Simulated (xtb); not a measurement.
xtb was given this input:
```
$ xtb mol.xyz --gfn 2 --chrg -1 --opt vtight --json

# file mol.xyz
6

C      0.03798774    -0.02383483     0.93628809
C     -0.00125035    -0.02166270     2.19039694
C     -0.07474719     0.00917291    -0.45185181
H      0.03403095     1.00116737    -0.88281818
H      0.88462436    -0.58045823    -0.86284494
H     -0.91438470    -0.47122181    -0.88129131
```

What total energy at the end of the optimisation does xtb 6.7.1 with GFN2-xTB give?

-7.9706 Eh

Give the HOMO-LUMO gap at the level GFN2-xTB.

6.29 eV
